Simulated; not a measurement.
Species: Sg2+. Configuration: [Rn] 5f14 6d3 7s1 (the NIST ground configuration).

Calculated with a radial shooting solver on a logarithmic mesh with Libxc functionals: scalar-relativistic Kohn-Sham, LDA (Slater exchange, Perdew-Wang correlation), spin-unpolarised, spherical densities, finite nucleus; Fermi nuclear charge, rms radius 5.97 fm (estimated from 0.836 A^(1/3) + 0.57 fm).

Energy parts (eV):
| part | energy |
|---|---|
| total | -1100274.27 |
| kinetic | 1393284.67 |
| electron-nucleus | -2874747.04 |
| Hartree | 397372.07 |
| exchange-correlation | -16183.97 |

Orbitals (lengths in bohr, moments of r in powers of bohr; <r^-3> diverges for s and p1/2; r(max) is where P^2 peaks):
orbital  occ.  eigenvalue (eV)       <r^4>  <r^-3>      <r^2>    r(max)
1s          2        -165600.5   8.816e-08       -  0.0001704  0.006082
2s          2        -32840.30  0.00001115       -   0.002495   0.03816
2p          6        -25615.74  0.00001217   89150   0.002456   0.03433
3s          2        -8670.282   0.0003935       -    0.01611    0.1095
3p          6        -6725.002   0.0005385   22900    0.01855    0.1162
3d         10        -5398.310   0.0004272    2178    0.01570   0.09576
4s          2        -2404.029    0.007462       -    0.07237    0.2425
4p          6        -1772.732     0.01141    6476    0.08885    0.2668
4d         10        -1267.520     0.01390   576.0    0.09579    0.2693
4f         14        -776.5797     0.01324   134.5    0.08823    0.2281
5s          2        -597.2828      0.1136       -     0.2858    0.4872
5p          6        -390.1619      0.2006    1771     0.3766    0.5514
5d         10        -211.4665      0.3663   135.2     0.4965    0.6104
6s          2        -109.1378       2.402       -      1.299    0.9972
6p          6         -58.6589       6.413   298.0      2.082     1.216
5f         14         -48.0996       1.432   19.83     0.8797    0.7037
7s          1         -22.1170       88.46       -      7.835     2.379
6d          3         -20.4893       39.13   11.30      4.861     1.682

The highest occupied level is 6d at -20.489 eV. Summed over all electrons, <r^2> = 60.81 bohr^2, which gives a Langevin (diamagnetic) susceptibility term of -48.2 x 10^-6 cm^3/mol.

Cost: the calculation behind this took 0.25 s (wall time) on one thread (processor not recorded).
